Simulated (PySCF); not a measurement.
A table of computed molecular properties with gaps.

```
no.                   species (SMILES)  atoms  electrons  dipole moment (D)  HOMO energy (eV)  LUMO energy (eV)  smallest rotational constant (GHz)
  1         C=CO[Si@](O)([SiH3])C(N)=O     18         86               1.98             -6.98                 ?                               0.668
  2  CO[Si@@H]1[C@@H]([SiH3])[SiH2]N1C     21         88               1.27             -6.82                 ?                               0.629
  3                    CSc1oc2ccccc2p1     18         94                  ?             -6.03             -1.17                               0.435
  4                      C#CC[S@](C)=O     12         54               3.32                 ?             -0.11                               1.591
  5          F[C@@H]1CCC(C(F)(F)F)=CO1     17         86               3.00             -7.56                 ?                               0.640
  6           CC[Si@@H](S[SiH3])C(C)=O     20         88               4.04             -6.98                 ?                               0.588
```

Levels: PBE0/pcSseg-1 for dipole moment, HOMO energy and LUMO energy; GFN2-xTB for smallest rotational constant. Geometries: GFN2-xTB. Each SMILES stands for a single optimised conformer of the isolated species, non-relativistic unless stated; the electronic structure was computed with PySCF and density fitting.

The conformers computed, where there is a choice (atom-mapped SMILES and torsion angles):
- `[CH3:1][O:2][Si@@H:3]1[C@@H:4]([SiH3:5])[SiH2:6][N:7]1[CH3:8]`: C1–O2–Si3–C4 -88°
- `[CH3:1][S:2][c:3]1[o:4][c:5]2[cH:6][cH:7][cH:8][cH:9][c:10]2[p:11]1`: C1–S2–C3–O4 180°
- `[CH:1]#[C:2][CH2:3][S@:4]([CH3:5])=[O:6]`: C2–C3–S4–C5 -64°
- `[CH3:1][CH2:2][Si@@H:3]([S:4][SiH3:5])[C:6]([CH3:7])=[O:8]`: C1–C2–Si3–S4 159°, C2–Si3–S4–Si5 144°, C2–Si3–C6–C7 43°

The conformers of `C=CO[Si@](O)([SiH3])C(N)=O` and `F[C@@H]1CCC(C(F)(F)F)=CO1` aren't listed.

Question: Row 1: the LUMO energy?

Answer: -0.65 eV.

Question: What is the LUMO energy in row 2?

Answer: -0.08 eV.

Question: What is the dipole moment in row 3?

Answer: 0.64 D.

Question: Row 4: the HOMO energy?

Answer: -6.86 eV.

Question: Row 5: the LUMO energy?

Answer: -0.24 eV.

Question: What is the LUMO energy in row 6?

Answer: -1.45 eV.

Question: In the completed table, which rows hold the lowest and the highest LUMO energy, and what is the mean?

Answer: Row 6 the lowest (-1.45 eV), row 2 the highest (-0.08 eV); the mean over the 6 rows is -0.62 eV.

Question: In the completed table, which rows hold the lowest and the highest smallest rotational constant, and what is the mean?

Answer: Row 3 the lowest (0.435 GHz), row 4 the highest (1.591 GHz); the mean over the 6 rows is 0.759 GHz.

Question: What is the HOMO–LUMO gap, row by row?

Answer: row 1: 6.33, row 2: 6.74, row 3: 4.86, row 4: 6.75, row 5: 7.32, row 6: 5.53 eV.

Cost: 6 timed runs behind this (PBE0/pcSseg-1 NMR shielding; inputs of 12 to 21 atoms) took 12 to 81 s of wall time each (median 49 s), on one thread of various Arm Neoverse processors. The hosts were shared with other jobs, which can slow a run.
